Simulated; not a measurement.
The numbers below are computed, except where a source is named.
The sulfur ion S2+, 14 electrons, occupied as [Ne] 3s1 3p2 4s1 (not the ground configuration). Code: a radial shooting solver on a logarithmic mesh with Libxc functionals. Model: scalar-relativistic Kohn-Sham, revPBE, spin-unpolarised, spherical densities, finite nucleus; Fermi nuclear charge, rms radius 3.2611 fm.

Normalised radial functions P(r) = r R(r), r in bohr:

r,4s
0.004083,0.0208
0.006091,0.0299
0.009086,0.0423
0.01355,0.0584
0.02006,0.0771
0.02993,0.0962
0.04464,0.1080
0.0666,0.0994
0.09936,0.0535
0.147,-0.0356
0.2194,-0.1464
0.3273,-0.1980
0.4882,-0.0933
0.7283,0.1578
1.087,0.3338
1.608,0.1449
2.399,-0.3540
3.579,-0.6099
5.339,-0.3461
7.964,-0.0675
11.79,-0.0033

4s: eigenvalue -14.141 eV, 3 radial nodes at r = 0.128, 0.576, 1.82 bohr, <r> = 3.76 bohr, 90 % of the charge inside 5.37 bohr.

Timing: the calculation behind this needed 0.07 s (wall time) on one thread of Arm Neoverse V2. The host was shared with other jobs, which can slow a run.
